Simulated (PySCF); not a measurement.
C2H4Cl2Si2, SMILES C#C[Si]([SiH3])(Cl)Cl. Heavy atoms are numbered as in [CH:1]#[C:2][Si:3]([SiH3:4])([Cl:5])[Cl:6]. Hydrogens are named by the atom that carries them.

Geometry optimised at B3LYP-D3(BJ)/def2-SVP. This is a generated structure with no PubChem entry under its InChIKey; it may be hypothetical.

Calculation: PBE0/def2-TZVP run with PySCF.

Atomic charges (e), one atom of each kind:

| atom | meta-Löwdin | Mulliken | IAO | Löwdin |
|---|---|---|---|---|
| C1 (CH) | -0.12 | -0.17 | (withheld) | -0.06 |
| C2 | -0.31 | -0.18 | (withheld) | -0.22 |
| Si3 | 0.77 | 0.54 | 0.86 | -0.44 |
| Si4 (SiH3) | 0.21 | 0.01 | 0.30 | 0.15 |
| Cl5 | -0.28 | -0.21 | -0.30 | 0.25 |
| H on C1 | 0.19 | 0.19 | 0.21 | 0.13 |
| H on Si4 | -0.06 | 0.00 | (withheld) | -0.02 |

Problem. Fill in the missing entries. (The exact figures need the calculation; the answer reports its results.)

Solution. 
- C1 (CH), IAO: -0.15
- C2, IAO: -0.36
- H on Si4, IAO: -0.09

Problem. Give the Mayer and Wiberg (Löwdin basis) orders of the bonds. (The exact figures need the calculation; the answer reports its results.)

Solution. 
```json
[
 {"bond": "C1–C2", "Mayer": "2.68", "Wiberg": "2.97"},
 {"bond": "C2–Si3", "Mayer": "1.00", "Wiberg": "1.18"},
 {"bond": "Si3–Si4", "Mayer": "0.94", "Wiberg": "1.07"},
 {"bond": "Si3–Cl5", "Mayer": "1.15", "Wiberg": "1.78"},
 {"bond": "Si3–Cl6", "Mayer": "1.15", "Wiberg": "1.78"}
]
```
